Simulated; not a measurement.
The numbers below are computed, except where a source is named.
Species: Ra23+. Configuration: [Kr] 4d10 4f14 5s2 5p3. Code: a radial shooting solver on a logarithmic mesh with Libxc functionals. Model: Dirac Kohn-Sham, relativistic LDA (MacDonald-Vosko exchange, VWN5 correlation), spin-unpolarised, spherical densities, finite nucleus; open shells fill j = l - 1/2 first; Fermi nuclear charge, rms radius 5.7211 fm.

Normalised radial functions P(r) = r R(r) (large component), r in bohr:

r          4f7/2
0.001875  0.0000
0.002442  0.0000
0.003179  0.0000
0.00414   0.0000
0.00539   0.0000
0.007019  0.0001
0.00914   0.0002
0.0119    0.0005
0.0155    0.0013
0.02018   0.0033
0.02628   0.0082
0.03421   0.0199
0.04455   0.0463
0.05801   0.1022
0.07554   0.2114
0.09836   0.4038
0.1281    0.7002
0.1668    1.0825
0.2172    1.4608
0.2828    1.6827
0.3682    1.6190
0.4794    1.2709
0.6243    0.7833
0.8129    0.3548
1.059     0.1068
1.378     0.0186
1.795     0.0016
2.337     0.0001

4f7/2: eigenvalue -800.46 eV, 0 radial nodes, <r> = 0.379 bohr, 90 % of the charge inside 0.586 bohr.

The run behind this needed 0.18 s of wall time on one thread (processor not recorded).
